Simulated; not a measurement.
Reactions of FGaH₃NS, SMILES `[NH2][Ga]([F])[SH]`.

Calculated with an electronic-structure code (gas phase, PBE0-D4/def2-TZVP geometries, no zero-point term in ΔE). CCSD(T)/CBS adds triple-zeta CCSD(T) − MP2 to the extrapolated MP2 energy (def2 sets, frozen cores). This one scheme is used for every species. Functionals use def2-TZVPP. For Ga outer-core shells are correlated without core-valence functions, which leaves a few kJ/mol of doubt a bond. Scalar relativity is left out up to krypton. Each species was taken in one conformer, which may not be the lowest.

| reaction | ωB97X-V (kJ/mol) | B2PLYP (kJ/mol) | CCSD/CBS(def2) (kJ/mol) | ωB97M-V (kJ/mol) |
| --- | --- | --- | --- | --- |
| `[NH2][Ga]([F])[SH]` + CH₄ → `[CH3][Ga]([NH2])[SH]` + H–F | 105 | 107 | 92 | 100 |
| `[NH2][Ga]([F])[SH]` + H₂O → `[OH][Ga]([F])[SH]` + NH₃ | -19 | -21 | -12 | -18 |
| `[NH2][Ga]([F])[SH]` + H₂ → `[F][GaH][SH]` + NH₃ | 13 | 13 | 16 | 11 |
| `[NH2][Ga]([F])[SH]` + NH₃ → `[NH2][Ga]([NH2])[F]` + H₂S | 53 | 54 | 51 | 55 |
| `[NH2][Ga]([F])[SH]` + H–F → `[F][Ga]([F])[SH]` + NH₃ | -43 | -44 | -31 | -41 |
| `[NH2][Ga]([F])[SH]` + NH₃ → `[NH2][Ga]([NH2])[SH]` + H–F | 63 | 64 | 51 | 61 |
| `[NH2][Ga]([F])[SH]` + CH₃OH → `C[O][Ga]([NH2])[F]` + H₂S | 37 | 35 | 38 | 40 |
| `[NH2][Ga]([F])[SH]` + HCl → `[NH2][Ga]([SH])[Cl]` + H–F | -29 | -28 | -37 | -32 |
| `[NH2][Ga]([F])[SH]` + dimethylamine → `C[N](C)[Ga]([NH2])[SH]` + H–F | 64 | 66 | 51 | 62 |
| `[NH2][Ga]([F])[SH]` + silanol → `[NH2][Ga]([F])[O][SiH3]` + H₂S | 17 | 16 | 16 | 21 |

(1) Give the CCSD(T)/CBS values in the same order. (Estimate.)

Largest T1 diagnostic: 0.014, for `[F][Ga]([F])[SH]`.

Answers

(1) The calculation gave: 89, -13, 19, 52, -30, 49, 38, -38, 46, 18 kJ/mol.

Wall times of runs on species here (2 to 15 atoms): PBE0-D4/def2-TZVPP single point (21 runs), 0.05 to 11 s each on 2 to 4 threads, plus one NVIDIA H100 GPU for one of the runs; PBE0-D4/def2-TZVP vibrational analysis (17 runs), 0.15 s to 3.8 min each on 2 to 4 threads, plus one NVIDIA H100 GPU for one of the runs. They ran on various AMD EPYC, Arm Neoverse and Intel Xeon processors (where recorded). Some hosts and some GPUs were shared with other jobs. The program was a development build.
